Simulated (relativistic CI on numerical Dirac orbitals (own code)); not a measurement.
## Slater and spin-orbit integrals, Cf²⁺

Computed by Dirac-Coulomb-Breit CI, separate exchange-only KLI orbitals for each configuration, a model potential for QED, valence Slater integrals scaled by 0.85, P86 correlation energy added to each configuration (own radial code, finite nucleus).

Slater integrals F^k, G^k are unscaled and averaged over j, outside the closed core [Xe] 4f14 5d10 6s2; ζ comes from projecting the Hamiltonian with its Breit term on Σ l·s of the shell.

- 5f¹⁰6p⁶: F^2(5f,5f) = 82996, F^4(5f,5f) = 53781, F^6(5f,5f) = 39344, ζ(5f) = 3381.6 cm⁻¹; <r>(5f) = 1.186, <r^2>(5f) = 1.736 (bohr units).
- 5f⁹6p⁶7s: F^2(5f,5f) = 87002, F^4(5f,5f) = 56680, F^6(5f,5f) = 41568, ζ(5f) = 3596.1, G^3(5f,7s) = 4497.4 cm⁻¹; <r>(5f) = 1.139, <r^2>(5f) = 1.579, <r>(7s) = 3.266, <r^2>(7s) = 11.89 (bohr units).
- 5f⁹6p⁶7p: F^2(5f,5f) = 87369, F^4(5f,5f) = 56943, F^6(5f,5f) = 41769, ζ(5f) = 3589.1, F^2(5f,7p) = 10306, G^2(5f,7p) = 2661.1, G^4(5f,7p) = 2388.9, ζ(7p) = 7576.8 cm⁻¹; <r>(5f) = 1.135, <r^2>(5f) = 1.562, <r>(7p) = 4.217, <r^2>(7p) = 19.82 (bohr units).

For a near-neutral ion this model can misplace configurations by up to about 10,000 cm⁻¹ (more where the count of f electrons changes) and terms by 10 to 25 % of their spread. Rates follow the energies as ν³ (E1, M1) or ν⁵ (E2), so they and the lifetimes can be off by large factors. The fine structure of a lone outer electron comes out too small, for d and f at times inverted, and misplaced configurations move strength between like terms.

Averages of the first 5 configurations, taken without configuration mixing, which lowers the lowest level and can move excited configurations by several eV; other configurations of the list can lie among them:

| Configuration | Parity | States | Average energy above the lowest level (eV) |
| --- | --- | --- | --- |
| 5f¹⁰6p⁶ | even | 1001 | 5.3 |
| 5f⁹6p⁶7s | odd | 4004 | 8.7 |
| 5f⁹6p⁶7p | even | 12012 | 14.0 |
| 5f⁹6p⁶8s | odd | 4004 | 18.6 |
| 5f¹²6p⁴ | even | 1365 | 54.6 |

The calculation behind this took 2.5 s of wall time on one thread (processor not recorded).
